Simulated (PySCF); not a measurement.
## At: excitation energy

At [Xe] 4f14 5d10 6s2 6p5 (2P) → At [Xe] 4f14 5d10 6s2 6p4 7s1 (4P), as a difference of total energies. All numbers are calculated (PySCF 2.14, the spin-free X2C one-electron Hamiltonian (Gaussian nucleus), in aug-cc-pwCVTZ-DK3 with one added diffuse shell each of s, d, f type (12s10p9d6f1g, 138 functions)). Correlated levels: valence: [Xe] 4f14 5d10 frozen; valence and next inner shell: [Kr] 4d10 4f14 frozen. The calculations carry no spin-orbit coupling.

```
                                method  excitation energy (cm⁻¹)
                                   UHF                     44830
                                   LDA                     50212
                                   PBE                     48643
                                  PBE0                     49431
                                r2SCAN                     50248
                         MP2 (valence)                     48107
                     SCS-MP2 (valence)                     49026
    MP2 (valence and next inner shell)                     48845
SCS-MP2 (valence and next inner shell)                     49361
```

Spin-orbit coupling is strong in these open shells (close to jj coupling). The scalar numbers leave it out and a first-order estimate fails, so it can dominate the gap to the real levels.

The promoted electron is Rydberg-like, and one or two diffuse shells describe it only roughly, which tends to raise the upper state.
